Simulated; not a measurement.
Polarisabilities and homonuclear dispersion coefficients (atomic units). All-electron calculation, scalar-relativistic Kohn-Sham, LB94 model potential, spin-polarised, spherical densities, finite nucleus; open shells are filled with parallel spins first (spin-orbit coupling, left out, can overturn this in heavy ions); Fermi nuclear charge, rms radius of each element as measured or else 0.836 A^(1/3) + 0.57 fm. Program: a radial shooting solver on a logarithmic mesh with Libxc functionals. Response by self-consistent Sternheimer equations with the Hartree and adiabatic LDA kernel, the relativistic mass of each level held fixed and spin-orbit coupling left out. For heavy and open-shell atoms this level of theory can miss by tens of per cent. "Uncoupled" leaves out the induced potential. Quadrupole and octupole values are given only where no p, d or f shell is open.

[
 {"species": "Rb+", "configuration": "[Kr]", "alpha1 (bohr^3)": "9.321", "alpha1, uncoupled": "14.67", "alpha2 (bohr^5)": "36.85", "alpha3 (bohr^7)": "311.7", "C6": "56.51", "C8": "1229", "recommended alpha1": "-"},
 {"species": "Ir2+", "configuration": "[Xe] 4f14 5d7", "alpha1 (bohr^3)": "9.779", "alpha1, uncoupled": "15.57", "alpha2 (bohr^5)": "-", "alpha3 (bohr^7)": "-", "C6": "63.33", "C8": "-", "recommended alpha1": "-"},
 {"species": "Pb", "configuration": "[Hg] 6p2", "alpha1 (bohr^3)": "52.90", "alpha1, uncoupled": "76.69", "alpha2 (bohr^5)": "-", "alpha3 (bohr^7)": "-", "C6": "572.8", "C8": "-", "recommended alpha1": "47 +/- 3"},
 {"species": "U", "configuration": "[Rn] 5f3 6d1 7s2", "alpha1 (bohr^3)": "114.3", "alpha1, uncoupled": "217.7", "alpha2 (bohr^5)": "-", "alpha3 (bohr^7)": "-", "C6": "-", "C8": "-", "recommended alpha1": "129 +/- 17"},
 {"species": "Tb", "configuration": "[Xe] 4f9 6s2", "alpha1 (bohr^3)": "119.4", "alpha1, uncoupled": "214.0", "alpha2 (bohr^5)": "-", "alpha3 (bohr^7)": "-", "C6": "1602", "C8": "-", "recommended alpha1": "170 +/- 20"},
 {"species": "At+", "configuration": "[Hg] 6p4", "alpha1 (bohr^3)": "23.04", "alpha1, uncoupled": "37.24", "alpha2 (bohr^5)": "-", "alpha3 (bohr^7)": "-", "C6": "226.2", "C8": "-", "recommended alpha1": "-"},
 {"species": "Bi2+", "configuration": "[Hg] 6p1", "alpha1 (bohr^3)": "14.11", "alpha1, uncoupled": "24.24", "alpha2 (bohr^5)": "-", "alpha3 (bohr^7)": "-", "C6": "102.0", "C8": "-", "recommended alpha1": "-"},
 {"species": "Np+", "configuration": "[Rn] 5f4 6d1 7s1", "alpha1 (bohr^3)": "54.45", "alpha1, uncoupled": "87.81", "alpha2 (bohr^5)": "-", "alpha3 (bohr^7)": "-", "C6": "-", "C8": "-", "recommended alpha1": "-"}
]

Recommended values: Schwerdtfeger and Nagle, table of static dipole polarisabilities (2023 update), measured or computed.

Time and hardware: 8 timed runs behind this needed 2.3 to 5.5 s of wall time each (median 4.8 s), on one thread (processor not recorded).
